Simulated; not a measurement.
B, 5 electrons, occupied as [He] 2s2 2p1 (the NIST ground configuration). All-electron calculation, Dirac Kohn-Sham, exchange-only B88, spin-unpolarised, spherical densities, finite nucleus; open shells fill j = l - 1/2 first; Fermi nuclear charge, rms radius 2.406 fm. Program: a radial shooting solver on a logarithmic mesh with Libxc functionals.

Unscreened Slater integrals over Kohn-Sham orbitals (hartree). Large and small components are both included. Empty in this configuration: 2p3/2.

F0(2p1/2,2p1/2): 0.39454
F0(2p1/2,2s1/2): 0.42600
G1(2p1/2,2s1/2): 0.25918
F0(2p1/2,1s1/2): 0.58147
G1(2p1/2,1s1/2): 0.044990
F0(2p1/2,2p3/2): 0.39444
G2(2p1/2,2p3/2): 0.17386
F0(2s1/2,2s1/2): 0.46427
F0(2s1/2,1s1/2): 0.66023
G0(2s1/2,1s1/2): 0.044216
F0(2s1/2,2p3/2): 0.42588
G1(2s1/2,2p3/2): 0.25911
F0(1s1/2,1s1/2): 2.8698
F0(1s1/2,2p3/2): 0.58115
G1(1s1/2,2p3/2): 0.044937
F0(2p3/2,2p3/2): 0.39434
F2(2p3/2,2p3/2): 0.17383

Time and hardware: the calculation behind this needed 0.05 s of wall time on one thread (processor not recorded).
